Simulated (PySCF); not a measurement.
PySCF input for Ga(H)(F)2(HOMe) (CH₅F₂GaO), SMILES OC.[F][GaH][F] (of its parts, which are bonded in the computed structure), neutral, multiplicity 1, PBE/def2-TZVP. Geometry optimised at PBE0-D3(BJ)/def2-SVP. The structure was generated by enumeration; whether it is a known compound was not checked.

```python
import numpy as np
from pyscf import gto, scf, dft, lo
from pyscf.data import radii
from pyscf.prop.polarizability import rks as pol

mol = gto.M(
    atom='''
    Ga    0.39926992   -0.54894237    0.29210223
    H     1.25613373   -1.73833582   -0.19749909
    F     1.10709192    0.83398521    1.16206194
    F    -1.30317024   -0.74111421    0.72462522
    C    -1.28335657    1.04909692   -1.68814417
    O     0.04163498    0.84542191   -1.19359903
    H    -2.01134784    1.06898165   -0.86544250
    H    -1.51303231    0.20321697   -2.34711287
    H    -1.31818728    1.97814179   -2.27402897
    H     0.34083063    1.61141287   -0.67361293
    ''',
    basis='def2-TZVP',
    charge=0,
    spin=0,
    max_memory=1600,
    verbose=4,
)
mf = dft.RKS(mol, xc='pbe').density_fit(auxbasis='def2-universal-jkfit')
mf.grids.level = 3
mf.conv_tol = 1e-10
mf.max_cycle = 100
mf.kernel()
mf.analyze()

# [left out here: the lines that compute and print the populations, bond orders and multipoles]
```

Program output:

```
PySCF version 2.14.0

[INPUT] verbose = 4
[INPUT] num. atoms = 10
[INPUT] num. electrons = 68
[INPUT] charge = 0
[INPUT] spin (= nelec alpha-beta = 2S) = 0
[INPUT] symmetry False subgroup None
[INPUT] Mole.unit = angstrom
[INPUT] Symbol           X                Y                Z      unit          X                Y                Z       unit  Magmom
[INPUT]  1 Ga     0.399269920000  -0.548942370000   0.292102230000 AA    0.754510798577  -1.037350737470   0.551993215075 Bohr   0.0
[INPUT]  2 H      1.256133730000  -1.738335820000  -0.197499090000 AA    2.373748725528  -3.284978612321  -0.373219189951 Bohr   0.0
[INPUT]  3 F      1.107091920000   0.833985210000   1.162061940000 AA    2.092100523519   1.576003638838   2.195978806381 Bohr   0.0
[INPUT]  4 F     -1.303170240000  -0.741114210000   0.724625220000 AA   -2.462634847284  -1.400502883923   1.369343208753 Bohr   0.0
[INPUT]  5 C     -1.283356570000   1.049096920000  -1.688144170000 AA   -2.425192437461   1.982505856925  -3.190130140081 Bohr   0.0
[INPUT]  6 O      0.041634980000   0.845421910000  -1.193599030000 AA    0.078678709402   1.597615869607  -2.255575269247 Bohr   0.0
[INPUT]  7 H     -2.011347840000   1.068981650000  -0.865442500000 AA   -3.800896558836   2.020082550686  -1.635449301559 Bohr   0.0
[INPUT]  8 H     -1.513032310000   0.203216970000  -2.347112870000 AA   -2.859216683518   0.384024417164  -4.435400507742 Bohr   0.0
[INPUT]  9 H     -1.318187280000   1.978141790000  -2.274028970000 AA   -2.491012940085   3.738146218657  -4.297291952627 Bohr   0.0
[INPUT] 10 H      0.340830630000   1.611412870000  -0.673612930000 AA    0.644076545563   3.045128997899  -1.272943951666 Bohr   0.0

nuclear repulsion = 411.827983844113
number of shells = 80
number of NR pGTOs = 324
number of NR cGTOs = 202
basis = def2-TZVP
ecp = {}


[settings echo left out]
init E= -2240.07568030694
  HOMO = -0.340365592576714  LUMO = -0.0609520238263684  gap/eV = 7.60323
 [note: these are from the initial guess; at convergence E = -2240.4925, HOMO = -0.28679, LUMO = -0.03015 hartree]
[...]
MO #150 energy= 3.42942064264234   occ= 0
MO #151 energy= 3.45713650254829   occ= 0
MO #152 energy= 3.62975009666377   occ= 0
MO #153 energy= 3.7634697210128    occ= 0
MO #154 energy= 3.82281460757679   occ= 0
MO #155 energy= 3.83514522263986   occ= 0
MO #156 energy= 4.01871135048637   occ= 0
MO #157 energy= 4.05324216198024   occ= 0
MO #158 energy= 4.12351567966552   occ= 0
MO #159 energy= 4.22780083277367   occ= 0
MO #160 energy= 4.27741748246518   occ= 0
MO #161 energy= 4.37740504191932   occ= 0
MO #162 energy= 5.09321256490129   occ= 0
MO #163 energy= 5.13719842546262   occ= 0
MO #164 energy= 5.23386174302843   occ= 0
MO #165 energy= 5.27626435987551   occ= 0
MO #166 energy= 5.57864981055048   occ= 0
MO #167 energy= 5.61813442933715   occ= 0
MO #168 energy= 5.67629764812507   occ= 0
MO #169 energy= 6.12304826317144   occ= 0
MO #170 energy= 6.37390909273859   occ= 0
MO #171 energy= 6.46540660819984   occ= 0
MO #172 energy= 6.65911970741234   occ= 0
MO #173 energy= 6.7534166684962    occ= 0
MO #174 energy= 6.7698631078494    occ= 0
MO #175 energy= 6.77705654044886   occ= 0
MO #176 energy= 6.77807827103317   occ= 0
MO #177 energy= 6.78433831710759   occ= 0
MO #178 energy= 6.78492951026318   occ= 0
MO #179 energy= 6.79228077550435   occ= 0
MO #180 energy= 6.80290223618367   occ= 0
MO #181 energy= 6.80576357863658   occ= 0
MO #182 energy= 6.81041753775288   occ= 0
MO #183 energy= 6.81550075869362   occ= 0
MO #184 energy= 6.8185732043154    occ= 0
MO #185 energy= 6.83510613099039   occ= 0
MO #186 energy= 6.85697608908174   occ= 0
MO #187 energy= 6.87316335703362   occ= 0
MO #188 energy= 6.98457060252835   occ= 0
MO #189 energy= 8.15297236133262   occ= 0
MO #190 energy= 8.18423850323751   occ= 0
MO #191 energy= 8.20402841704706   occ= 0
MO #192 energy= 8.21488086395937   occ= 0
MO #193 energy= 8.39040020959193   occ= 0
MO #194 energy= 8.41509990125956   occ= 0
MO #195 energy= 8.44566454498524   occ= 0
MO #196 energy= 8.47790677287498   occ= 0
MO #197 energy= 8.67752325976149   occ= 0
MO #198 energy= 8.714470970541     occ= 0
MO #199 energy= 21.9855873979563   occ= 0
MO #200 energy= 43.2595436055836   occ= 0
MO #201 energy= 56.3791989244455   occ= 0
MO #202 energy= 56.4129207276378   occ= 0
 ** Mulliken pop on meta-lowdin orthogonal AOs  **
 ** Mulliken pop  **
pop of  0 Ga 1s           1.99997
pop of  0 Ga 2s           1.99958
pop of  0 Ga 3s           1.99629
pop of  0 Ga 4s           0.89178
pop of  0 Ga 5s           0.01044
pop of  0 Ga 6s           0.00080
pop of  0 Ga 2px          1.99995
pop of  0 Ga 2py          1.99995
pop of  0 Ga 2pz          1.99995
pop of  0 Ga 3px          1.99983
pop of  0 Ga 3py          1.99983
pop of  0 Ga 3pz          1.99981
pop of  0 Ga 4px          0.39009
pop of  0 Ga 4py          0.47882
pop of  0 Ga 4pz          0.30279
pop of  0 Ga 5px          0.01471
pop of  0 Ga 5py          0.01271
pop of  0 Ga 5pz          0.00815
pop of  0 Ga 6px          0.00019
pop of  0 Ga 6py          0.00020
pop of  0 Ga 6pz          0.00015
pop of  0 Ga 3dxy         1.99812
pop of  0 Ga 3dyz         1.99760
pop of  0 Ga 3dz^2        1.99809
pop of  0 Ga 3dxz         1.99831
pop of  0 Ga 3dx2-y2      1.99774
pop of  0 Ga 4dxy         0.00457
pop of  0 Ga 4dyz         0.00280
pop of  0 Ga 4dz^2        0.00284
pop of  0 Ga 4dxz         0.00354
pop of  0 Ga 4dx2-y2      0.00314
pop of  0 Ga 5dxy         0.00212
pop of  0 Ga 5dyz         0.00140
pop of  0 Ga 5dz^2        0.00175
pop of  0 Ga 5dxz         0.00245
pop of  0 Ga 5dx2-y2      0.00166
pop of  0 Ga 6dxy         0.00048
pop of  0 Ga 6dyz         0.00048
pop of  0 Ga 6dz^2        0.00039
pop of  0 Ga 6dxz         0.00048
pop of  0 Ga 6dx2-y2      0.00040
pop of  0 Ga 4f-3         0.00133
pop of  0 Ga 4f-2         0.00097
pop of  0 Ga 4f-1         0.00089
pop of  0 Ga 4f+0         0.00042
pop of  0 Ga 4f+1         0.00055
pop of  0 Ga 4f+2         0.00079
pop of  0 Ga 4f+3         0.00096
pop of  1 H 1s            1.06210
pop of  1 H 2s            0.00324
pop of  1 H 3s            0.00082
pop of  1 H 2px           0.00086
pop of  1 H 2py           0.00155
pop of  1 H 2pz           0.00032
pop of  2 F 1s            1.99995
pop of  2 F 2s            1.86612
pop of  2 F 3s            0.00195
pop of  2 F 4s            0.00030
pop of  2 F 5s            0.00003
pop of  2 F 2px           1.91379
pop of  2 F 2py           1.82887
pop of  2 F 2pz           1.89513
pop of  2 F 3px           0.00194
pop of  2 F 3py           0.00209
pop of  2 F 3pz           0.00226
pop of  2 F 4px           0.00013
pop of  2 F 4py           0.00020
pop of  2 F 4pz           0.00011
pop of  2 F 3dxy          0.00085
pop of  2 F 3dyz          0.00109
pop of  2 F 3dz^2         0.00058
pop of  2 F 3dxz          0.00055
pop of  2 F 3dx2-y2       0.00070
pop of  2 F 4dxy          0.00015
pop of  2 F 4dyz          0.00020
pop of  2 F 4dz^2         0.00008
pop of  2 F 4dxz          0.00009
pop of  2 F 4dx2-y2       0.00011
pop of  2 F 4f-3          0.00001
pop of  2 F 4f-2          0.00002
pop of  2 F 4f-1          0.00001
pop of  2 F 4f+0          0.00001
pop of  2 F 4f+1          0.00001
pop of  2 F 4f+2          0.00002
pop of  2 F 4f+3          0.00002
pop of  3 F 1s            1.99995
pop of  3 F 2s            1.86320
pop of  3 F 3s            0.00201
pop of  3 F 4s            0.00032
pop of  3 F 5s            0.00003
pop of  3 F 2px           1.78775
pop of  3 F 2py           1.93111
pop of  3 F 2pz           1.91216
pop of  3 F 3px           0.00157
pop of  3 F 3py           0.00215
pop of  3 F 3pz           0.00202
pop of  3 F 4px           0.00030
pop of  3 F 4py           0.00008
pop of  3 F 4pz           0.00007
pop of  3 F 3dxy          0.00078
pop of  3 F 3dyz          0.00010
pop of  3 F 3dz^2         0.00055
pop of  3 F 3dxz          0.00102
pop of  3 F 3dx2-y2       0.00150
pop of  3 F 4dxy          0.00010
pop of  3 F 4dyz          0.00002
pop of  3 F 4dz^2         0.00010
pop of  3 F 4dxz          0.00016
pop of  3 F 4dx2-y2       0.00029
pop of  3 F 4f-3          0.00002
pop of  3 F 4f-2          0.00000
pop of  3 F 4f-1          0.00000
pop of  3 F 4f+0          0.00001
pop of  3 F 4f+1          0.00002
pop of  3 F 4f+2          0.00002
pop of  3 F 4f+3          0.00003
pop of  4 C 1s            1.99985
pop of  4 C 2s            1.03016
pop of  4 C 3s            0.00296
pop of  4 C 4s            0.00123
pop of  4 C 5s            0.00009
pop of  4 C 2px           0.81565
pop of  4 C 2py           1.15647
pop of  4 C 2pz           1.11303
pop of  4 C 3px           0.00598
pop of  4 C 3py           0.00334
pop of  4 C 3pz           0.00311
pop of  4 C 4px           0.00049
pop of  4 C 4py           0.00033
pop of  4 C 4pz           0.00043
pop of  4 C 3dxy          0.00096
pop of  4 C 3dyz          0.00150
pop of  4 C 3dz^2         0.00153
pop of  4 C 3dxz          0.00252
pop of  4 C 3dx2-y2       0.00212
pop of  4 C 4dxy          0.00013
pop of  4 C 4dyz          0.00022
pop of  4 C 4dz^2         0.00009
pop of  4 C 4dxz          0.00008
pop of  4 C 4dx2-y2       0.00016
pop of  4 C 4f-3          0.00004
pop of  4 C 4f-2          0.00010
pop of  4 C 4f-1          0.00002
pop of  4 C 4f+0          0.00009
pop of  4 C 4f+1          0.00027
pop of  4 C 4f+2          0.00152
pop of  4 C 4f+3          0.00011
pop of  5 O 1s            1.99993
pop of  5 O 2s            1.59021
pop of  5 O 3s            0.00260
pop of  5 O 4s            0.00061
pop of  5 O 5s            0.00007
pop of  5 O 2px           1.48482
pop of  5 O 2py           1.57729
pop of  5 O 2pz           1.73318
pop of  5 O 3px           0.00377
pop of  5 O 3py           0.00263
pop of  5 O 3pz           0.00377
pop of  5 O 4px           0.00011
pop of  5 O 4py           0.00043
pop of  5 O 4pz           0.00049
pop of  5 O 3dxy          0.00098
pop of  5 O 3dyz          0.00245
pop of  5 O 3dz^2         0.00118
pop of  5 O 3dxz          0.00127
pop of  5 O 3dx2-y2       0.00221
pop of  5 O 4dxy          0.00007
pop of  5 O 4dyz          0.00012
pop of  5 O 4dz^2         0.00011
pop of  5 O 4dxz          0.00009
pop of  5 O 4dx2-y2       0.00009
pop of  5 O 4f-3          0.00000
pop of  5 O 4f-2          0.00019
pop of  5 O 4f-1          0.00002
pop of  5 O 4f+0          0.00014
pop of  5 O 4f+1          0.00014
pop of  5 O 4f+2          0.00027
pop of  5 O 4f+3          0.00012
pop of  6 H 1s            0.85158
pop of  6 H 2s            0.00521
pop of  6 H 3s            0.00327
pop of  6 H 2px           0.00043
pop of  6 H 2py           0.00010
pop of  6 H 2pz           0.00060
pop of  7 H 1s            0.84974
pop of  7 H 2s            0.00492
pop of  7 H 3s            0.00296
pop of  7 H 2px           0.00010
pop of  7 H 2py           0.00046
pop of  7 H 2pz           0.00030
pop of  8 H 1s            0.86389
pop of  8 H 2s            0.00486
pop of  8 H 3s            0.00281
pop of  8 H 2px           0.00013
pop of  8 H 2py           0.00052
pop of  8 H 2pz           0.00027
pop of  9 H 1s            0.61372
pop of  9 H 2s            0.00665
pop of  9 H 3s            0.00649
pop of  9 H 2px           0.00094
pop of  9 H 2py           0.00076
pop of  9 H 2pz           0.00140
 [note: PySCF takes these on meta-Lowdin orbitals]
 ** Mulliken atomic charges  **
charge of    0Ga =      0.86970
charge of    1H =     -0.06887
charge of    2F =     -0.51734
charge of    3F =     -0.50741
charge of    4C =     -0.14459
charge of    5O =     -0.40936
charge of    6H =      0.13881
charge of    7H =      0.14152
charge of    8H =      0.12750
charge of    9H =      0.37004
Dipole moment(X, Y, Z, Debye): -0.55283,  1.47854, -3.45485
Mulliken charges [ 0.5905 -0.0656 -0.3954 -0.3767 -0.2381 -0.2966  0.1673  0.1412  0.1381
  0.3354] spin [0. 0. 0. 0. 0. 0. 0. 0. 0. 0.]
lowdin charges [-0.014  -0.086  -0.1418 -0.1236 -0.3379  0.1355  0.1214  0.1243  0.1131
  0.209 ] spin [0. 0. 0. 0. 0. 0. 0. 0. 0. 0.]
meta_lowdin charges [ 0.8697 -0.0689 -0.5173 -0.5074 -0.1446 -0.4094  0.1388  0.1415  0.1275
  0.37  ] spin [0. 0. 0. 0. 0. 0. 0. 0. 0. 0.]
IAO charges [ 1.0101 -0.1436 -0.5449 -0.5376 -0.2296 -0.4378  0.1667  0.1722  0.1588
  0.3857] spin [0. 0. 0. 0. 0. 0. 0. 0. 0. 0.]
bond order Ga1-H2: Mayer 0.932, Wiberg (Lowdin) 0.944
bond order Ga1-F3: Mayer 0.916, Wiberg (Lowdin) 1.441
bond order Ga1-F4: Mayer 0.951, Wiberg (Lowdin) 1.492
bond order Ga1-O6: Mayer 0.431, Wiberg (Lowdin) 0.685
bond order C5-O6: Mayer 0.938, Wiberg (Lowdin) 1.475
bond order C5-H7: Mayer 0.954, Wiberg (Lowdin) 0.930
bond order C5-H8: Mayer 0.968, Wiberg (Lowdin) 0.933
bond order C5-H9: Mayer 0.957, Wiberg (Lowdin) 0.939
bond order O6-H10: Mayer 0.842, Wiberg (Lowdin) 0.932
dipole / D [-0.5528  1.4785 -3.4548] traceless quadrupole (Buckingham) / D A [[-4.309  -5.8687  4.2395]
 [-5.8687  3.9536 -5.8385]
 [ 4.2395 -5.8385  0.3553]]
ESP charges [ 0.8353 -0.1702 -0.4528 -0.4194 -0.0974 -0.4606  0.1037  0.1357  0.0926
  0.4332]
Isotropic polarizability 45.3364674726
Polarizability anisotropy 2.73659585701
 [note: PySCF takes this from the diagonal elements only, so it depends on the axes; the off-diagonal elements (xy -3.26, xz 3.40, yz -2.07 bohr^3) make the true anisotropy much larger]
```

The calculation finished and met its thresholds.

Cost: very roughly 100 core-seconds.
